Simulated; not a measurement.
Reactions of ClFH2NOV, SMILES `[NH2][V](=[O])([F])[Cl]`.

Computed with an electronic-structure code on PBE0-D4/def2-TZVP structures; ΔE is electronic, products minus reactants. CCSD(T)/CBS is the MP2 limit (def2-TZVPP, def2-QZVPP) plus CCSD(T) − MP2 in def2-TZVPP, frozen cores. DFT in def2-TZVPP. Elements past krypton have def2 core potentials. For Mo, Ta, V outer-core shells are correlated without core-valence functions, which leaves a few kJ/mol of doubt a bond. Scalar relativity is left out up to krypton. Each species was taken in one conformer, which may not be the lowest.

| reaction | r2SCAN-D4 (eV) | CCSD(T)/CBS(def2) (eV) |
| --- | --- | --- |
| `[NH2][V](=[O])([F])[Cl]` + `C[SiH]1CN1` → `[CH3][V](=[O])([F])[Cl]` + `N[SiH]1CN1` | 0.41 | 0.30 |
| `[NH2][V](=[O])([F])[Cl]` + `[O]=[Ta]([OH])([F])[F]` → `[O]=[V]([F])([F])[Cl]` + `[NH2][Ta](=[O])([OH])[F]` | 0.35 | 0.45 |
| `[NH2][V](=[O])([F])[Cl]` + `Cl[C@H]1O[C@@H]1Cl` → `[NH2][V](=[O])([Cl])[Cl]` + `F[C@H]1O[C@@H]1Cl` | 0.04 | 0.00 |
| `[NH2][V](=[O])([F])[Cl]` + `[CH3][Mo](=[O])(=[O])[OH]` → `[O]=[V]([OH])([F])[Cl]` + `[CH3][Mo]([NH2])(=[O])=[O]` | -0.04 | 0.01 |

Largest T1 diagnostic: 0.032, for `[NH2][V](=[O])([Cl])[Cl]`, so its coupled-cluster energy is less sure.

Wall-clock times of runs on species here: PBE0-D4/def2-TZVP vibrational analysis (13 runs), 14 s to 4.2 min each. They ran on 2 to 4 threads of various AMD EPYC, Arm Neoverse and Intel Xeon processors (where recorded), plus one NVIDIA H100 GPU for one of the runs. Some shared hosts and GPUs; development build.
